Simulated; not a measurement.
Program: an electronic-structure code.

input.yaml

```yaml
crystal:
  periodic: [false, false, false]
  atoms:
    - { symbol: C, position_ang: [-0.801736, 1.311901, -0.170464] }
    - { symbol: "N", position_ang: [0.017482, 0.679256, 0.552886] }
    - { symbol: Si, position_ang: [0.689245, -0.875175, 0.121957] }
    - { symbol: Cl, position_ang: [0.104562, -2.236909, 1.554433] }
    - { symbol: H, position_ang: [-1.188152, 0.954542, -1.150679] }
    - { symbol: H, position_ang: [-1.190249, 2.295675, 0.153117] }
    - { symbol: H, position_ang: [2.170186, -0.768398, 0.144038] }
    - { symbol: H, position_ang: [0.198642, -1.360884, -1.205298] }
basis:
  gaussian: { orbitals: def2-SVP }
hamiltonian:
  xc: pbe0
  dispersion: d4
neb:
  order_check: false
  images: 5
  f_tol: 0.03
  max_iterations: 8
  initial_path: idpp
  spring: 50.0
  final_atoms:
    - { symbol: C, position_ang: [-0.80116326, 1.31229771, -0.17115363] }
    - { symbol: "N", position_ang: [0.01671333, 0.67916382, 0.55347314] }
    - { symbol: Si, position_ang: [0.68897012, -0.87507486, 0.12213319] }
    - { symbol: Cl, position_ang: [0.10623371, -2.23767897, 1.55433847] }
    - { symbol: H, position_ang: [-1.19065949, 2.29571351, 0.15233925] }
    - { symbol: H, position_ang: [-1.18727202, 0.95391377, -1.15095915] }
    - { symbol: H, position_ang: [2.16976948, -0.768487, 0.14502923] }
```

Command:

```bash
$ dft run input.yaml --threads 1 --pin off --max-ram 2048MiB --backend cpu --events-out ev --progress --plain --runs-dir out
```

Task: Does this input run?

Result: The input was rejected before any iteration.

```
Error: invalid value for `neb.final_atoms`: lists 7 atoms but crystal.atoms has 8 — the final endpoint must contain the same atoms in the same order
```

The PBE0-D4/def2-SVP path search behind this (8 atoms in its input) lasted 0.03 s of wall time on one thread of Arm Neoverse V1. The host was shared, so the time is rough. The program was a development build.
